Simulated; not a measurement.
Reactions of `N[SiH2]CBO`.

Calculated with an electronic-structure code (gas phase, PBE0-D4/def2-TZVP geometries, no zero-point term in ΔE). CCSD(T)/CBS is the MP2 limit (def2-TZVPP, def2-QZVPP) plus CCSD(T) − MP2 in def2-TZVPP, frozen cores. For Ge outer-core shells are correlated without core-valence functions, which leaves a few kJ/mol of doubt a bond. Scalar relativity is left out up to krypton. Each species was taken in one conformer, which may not be the lowest. Close contacts that the SMILES don't draw, and that count in the energies: S···B 2.14 Å in `BCSBO`.

Q: Order these by ΔE at CCSD(T)/CBS, lowest first. (Estimate.)
A. `N[SiH2]CBO` + `OC[S][GeH3]` → `OBSCO` + `N[SiH2][CH2][GeH3]`
B. `N[SiH2]CBO` → `B[SiH2]C(N)O`
C. `N[SiH2]CBO` + `O[SiH2][SiH3]` → `OBO[SiH2][SiH3]` + `C[SiH2]N`
D. `N[SiH2]CBO` + `CB[S][GeH3]` → `N[SiH2][S][GeH3]` + `CBCBO`
E. `N[SiH2]CBO` + `CC[BH][GeH3]` → `CCBBO` + `N[SiH2][CH2][GeH3]`
F. `N[SiH2]CBO` + `BN=CO` → `OBC[SiH3]` + `NB/N=C/O`
G. `N[SiH2]CBO` → `CB(N)O[SiH3]`
H. `N[SiH2]CBO` + `BCSCF` → `BCSBO` + `N[SiH2]CCF`

A: G (-34.4 kcal/mol), C (-29.7 kcal/mol), H (-19.5 kcal/mol), F (-14.5 kcal/mol), A (-3.0 kcal/mol), D (+3.7 kcal/mol), E (+11.7 kcal/mol), B (+99.4 kcal/mol).

Largest T1 diagnostic: 0.015, for `BN=CO`.

Wall-clock times of runs on species here: CCSD(T)/def2-TZVPP single point (20 runs), 2.4 s to 4.8 min each. They ran on 2 to 4 threads of various AMD EPYC, Arm Neoverse and Intel Xeon processors (where recorded), plus one NVIDIA H100 GPU for one of the runs. Some shared hosts and GPUs; development build.
